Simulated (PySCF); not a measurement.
**Simulated characterisation data**

[PySCF 2.14.0 with density-fitted response routines: GIAO PBE0/pcSseg-1 shieldings; J couplings at B3LYP/pcJ-1 (spin–dipole term left out of most H,H and C,H couplings); structure optimised with GFN2-xTB; equivalent nuclei averaged; single conformer; in vacuum; relativity neglected]

Referencing at the same level of theory: TMS for 1H (σ = 31.72 ppm) and 13C (σ = 186.93 ppm). Multiplet labels drop J under 1 Hz and among equivalent protons, and merge close values. Unscaled 3J(H,H) run several per cent high. Splittings of carbon signals by F and P are missing where no couplings were computed. Where no couplings were computed, multiplicities follow the n + 1 count of equivalent neighbours, and m marks all less simple cases (inequivalent or close neighbours, rings, F or P nearby). One-bond C–F couplings are unscaled and too large by tens of Hz. Shifts are as computed. Against solution values, carbons near 30 ppm lie about +3 ppm off and those near 130 ppm about +5 ppm. Of 1211 compounds with measured shifts, 218 miss one by over three times the rms of a fit or turn the order of signals round; such compounds aren't used in these exercises.

**1.** SMILES C[C@@H](C=O)O[Si@@H](P)O[SiH3], C3H11O3PSi2. 1H NMR (400 MHz, computed): δ 9.79 (d, 1H), 6.48 (m, 1H), 5.04 (s, 3H), 4.84 (m, 1H), 1.44 (d, 3H), 0.78 (m, 2H). 13C{1H} NMR (computed): δ 209.3, 79.9, 19.4.

**2.** SMILES Cc1nnc(C(F)(F)F)o1, C4H3F3N2O. 1H NMR (400 MHz, computed): δ 2.80 (s, 3H). 13C{1H} NMR (computed): δ 172.7, 163.4 (q, J = 45.4 Hz), 126.8 (q, J = 338.1 Hz), 13.5.

**3.** `C1[SiH2][Si](C(C)=O)(C#N)[SiH2]1`, C4H9NOSi3. 1H NMR (400 MHz, computed): δ 4.85 (m, 2H), 4.81 (m, 2H), 2.78 (s, 3H), 0.92 (m, 1H), 0.86 (m, 1H). 13C{1H} NMR (computed): δ 242.0 (C), 125.2 (C), 43.8 (CH3), -7.7 (CH2).

Wall time of the runs: PBE0/pcSseg-1 NMR shielding (3 runs, 13 to 20 atoms), 45 s to 3.1 min each; B3LYP/pcJ-1 indirect spin-spin coupling (13 atoms), 2.2 min. They ran on one thread of Arm Neoverse V2 or Intel Xeon at 2.5 GHz (where recorded). This isn't a like-for-like benchmark. Some hosts were shared with other jobs, which can slow a run.
